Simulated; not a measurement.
Problem. All-electron calculation, non-relativistic Kohn-Sham, LDA (Slater exchange, VWN5 correlation), spin-polarised, spherical densities, point nucleus; open shells are filled with parallel spins first (spin-orbit coupling, left out, can overturn this in heavy ions). Program: a radial shooting solver on a logarithmic mesh with Libxc functionals. Response by self-consistent Sternheimer equations with the Hartree and adiabatic LDA kernel. For heavy and open-shell atoms this level of theory can miss by tens of per cent. Rank Bi2+, Hs2+, Bi, N (NIST ground configurations) by static dipole polarisability, largest first.

Solution. Bi 55.25, Hs2+ 30.20, Bi2+ 19.77, N 8.185 bohr^3.

Time and hardware: 4 timed runs behind this took 0.27 to 6 s of wall time each, on one thread (processor not recorded).
